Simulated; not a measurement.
Values are calculated unless marked as measured or tabulated.
All-electron atom: Be in [He] 2s2.

Level of theory: scalar-relativistic Kohn-Sham, PBE, spin-polarised, spherical densities, point nucleus (a radial shooting solver on a logarithmic mesh with Libxc functionals).

Energy parts (hartree):
part                     energy
total                 -14.63287
kinetic                14.56670
electron-nucleus      -33.65035
Hartree                 7.17052
exchange-correlation   -2.71975

Orbitals (lengths in bohr, moments of r in powers of bohr; <r^-3> diverges for s and p1/2):
| orbital | occ. | eigenvalue (hartree) | <r^2> | <r^-3> | <r> | <r^4> |
|---|---|---|---|---|---|---|
| 1s | 2 | -3.90326 | 0.2416 | - | 0.4208 | 0.1582 |
| 2s | 2 | -0.20615 | 8.146 | - | 2.603 | 127.2 |

The highest occupied level is 2s at -5.610 eV. For comparison, the ionisation energy in NIST's Atomic Spectra Database is 9.323 eV (measured). In exact Kohn-Sham theory the highest level is minus the ionisation energy, but local and semilocal functionals leave it too shallow, through self-interaction and a potential that decays too fast; potentials with the right tail come closer.

Cost: the calculation behind this needed 0.09 s (wall time) on one thread (processor not recorded).
